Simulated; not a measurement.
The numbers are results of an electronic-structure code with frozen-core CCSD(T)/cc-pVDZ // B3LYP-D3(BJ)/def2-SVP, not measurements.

Input:
```yaml
crystal:
  periodic: [false, false, false]
  atoms:
    - { symbol: C, position_ang: [-1.467835, 1.110026, -1.507216] }
    - { symbol: O, position_ang: [-0.543575, 0.061064, -1.27356] }
    - { symbol: C, position_ang: [0.0, 0.0, 0.0] }
    - { symbol: O, position_ang: [0.545815, 1.240633, 0.289953] }
    - { symbol: C, position_ang: [1.069273, 1.401221, 1.597385] }
    - { symbol: O, position_ang: [-0.945986, -0.286633, 0.971653] }
    - { symbol: C, position_ang: [-1.549472, -1.566947, 0.895663] }
    - { symbol: O, position_ang: [0.943747, -1.015064, 0.011954] }
    - { symbol: C, position_ang: [1.948034, -0.9443, -0.985831] }
    - { symbol: H, position_ang: [-0.967553, 2.090815, -1.508531] }
    - { symbol: H, position_ang: [-1.91403, 0.920428, -2.493082] }
    - { symbol: H, position_ang: [-2.261755, 1.117846, -0.742102] }
    - { symbol: H, position_ang: [1.779356, 0.594232, 1.842988] }
    - { symbol: H, position_ang: [0.26684, 1.408499, 2.351227] }
    - { symbol: H, position_ang: [1.59593, 2.365325, 1.607608] }
    - { symbol: H, position_ang: [-2.37154, -1.569406, 1.624475] }
    - { symbol: H, position_ang: [-0.830708, -2.363131, 1.144058] }
    - { symbol: H, position_ang: [-1.954148, -1.756275, -0.112385] }
    - { symbol: H, position_ang: [2.436544, 0.044194, -0.9885] }
    - { symbol: H, position_ang: [1.531419, -1.136179, -1.986753] }
    - { symbol: H, position_ang: [2.689644, -1.716348, -0.739001] }
basis:
  gaussian: { orbitals: cc-pVDZ }
correlation:
  method: ccsd_t
```

Output:

```
Functional definition: HF
1677 factors; integrals over basis functions are off by at most 8.4e-4 eV
mean field evaluation 1: about -13485.5586 eV, gradient 4.7e1 eV
mean field evaluation 2: about -13485.9764 eV, gradient 4.7e1 eV
mean field evaluation 4: about -13490.8770 eV, gradient 5.0e0 eV
mean field evaluation 8: about -13490.9500 eV, gradient 1.3e-1 eV
mean field evaluation 16: about -13490.4704 eV, gradient 4.9e-1 eV
mean field -13490.95009875 eV, -495.7832716348 hartree, gradient 7.8e-6 eV, S^2 0.000000; 0 other end points of the search recorded, 0 dependent functions left out
9 core orbitals not correlated
reference -13490.95009875 eV, -495.7832716348 hartree; 28, 28 occupied and 149, 149 virtual orbitals, 1677 factors
second order -39.25778503 eV of doubles, -0.00000000 eV of singles
cycle   1  -40.21050815 eV  change   -9.5e-1 eV  update   1.4e-1
cycle   2  -41.22740067 eV  change    -1.0e0 eV  update   3.8e-2
cycle   3  -41.46512080 eV  change   -2.4e-1 eV  update   1.9e-2
cycle   4  -41.45574337 eV  change    9.4e-3 eV  update   3.9e-3
cycle   5  -41.45633350 eV  change   -5.9e-4 eV  update   1.7e-3
cycle   6  -41.45729984 eV  change   -9.7e-4 eV  update   4.8e-4
cycle   7  -41.45690453 eV  change    4.0e-4 eV  update   1.7e-4
cycle   8  -41.45676912 eV  change    1.4e-4 eV  update   5.0e-5
cycle   9  -41.45677326 eV  change   -4.1e-6 eV  update   1.7e-5
perturbative correction -1.16784198 eV, -0.0429174013 hartree
Total energy: -13533.57471399 eV, -497.3496973529 hartree
```

Cost: very roughly 4 core-minutes.
